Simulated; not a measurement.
Reaction (ligand exchange at a Ga–Br bond): `[CH3][Ga]([SH])[Br]` + H–F → `[CH3][Ga]([F])[SH]` + HBr

Isolated molecules relaxed with PBE0-D4/def2-TZVP; ΔE leaves out vibrations. CBS: MP2 limit from def2 TZ/QZ plus the TZ coupled-cluster correction, frozen cores. This one scheme is used for every species. DFT in def2-TZVPP. HSE06 is defined as in plane-wave codes. For Br, Ga outer-core shells are correlated without core-valence functions, which leaves a few kJ/mol of doubt a bond. Scalar relativity is left out up to krypton. Each species was taken in one conformer, which may not be the lowest.

`[CH3][Ga]([SH])[Br]`:

Cartesian coordinates in Å:
```
C 0.861 -0.827 -0.807
Ga -0.408 0.267 0.189
S 0.032 1.322 2.062
Br -2.559 0.529 -0.587
H 0.977 -0.423 -1.814
H 1.832 -0.851 -0.313
H 0.473 -1.844 -0.894
H -1.208 1.828 2.165
```

H–F:

Z-matrix (Å, degrees):
```
F
H 1 0.920
```

`[CH3][Ga]([F])[SH]`:

```xyz
8

C    -0.554    0.573   -0.926
Ga   -0.112   -0.638    0.532
F    -1.266   -1.899    0.947
S     1.649   -0.740    1.833
H    -0.714   -0.005   -1.838
H     0.236    1.303   -1.096
H    -1.483    1.097   -0.690
H     2.243    0.309    1.239
```

HBr:

Z-matrix (Å, degrees):
```
Br
H 1 1.420
```

CCSD(T)/CBS gives +11.8 kcal/mol.

Another level gave +9.3 kcal/mol. Which?
A. CCSD/def2-TZVPP
B. B97M-V/def2-TZVPP
C. BHLYP/def2-TZVPP
D. HSE06-D4/def2-TZVPP

C. BHLYP 9.3, CCSD/def2-TZVPP 10.4, HSE06-D4 12.2, B97M-V 8.1 kcal/mol.

Largest T1 diagnostic among the species: 0.013.

From PBE to PBE0 (25 % exact exchange), in def2-TZVPP and without D4, ΔE moves by +1.8 kcal/mol. At CCSD(T), def2-SVP lies −5.5 kcal/mol from the extrapolated value and def2-TZVPP −1.2 kcal/mol. The D4 term adds +1.8 kcal/mol with B3LYP and +1.0 kcal/mol with PBE0; it sums over pairs of atoms, weighted by their polarisabilities, and B3LYP, whose exchange is more repulsive, gets the larger term.

B3LYP here is the variant with VWN-RPA as its local correlation; programs differ in this.

CCSD(T)/CBS has its own doubt, a few kJ/mol and more with outer-core shells, so smaller differences from it don't rank the levels.

Wall times of runs on species here (2 to 8 atoms): PBE0-D4/def2-TZVPP single point (4 runs), 0.15 to 2.6 s each; CCSD(T)/def2-SVP single point (4 runs), 0.15 to 6 s each; B97M-V/def2-TZVPP single point (4 runs), 0.45 to 8 s each; CCSD(T)/def2-TZVPP single point (4 runs), 0.25 to 82 s each; PBE0-D4/def2-TZVP relaxation (4 runs), 0.76 to 90 s each; PBE0-D4/def2-TZVP vibrational analysis (4 runs), 1.2 s to 1.8 min each. They ran on 2 to 4 threads of various AMD EPYC, Arm Neoverse and Intel Xeon processors (where recorded). Some hosts were shared, so the times are rough. The program was a development build.
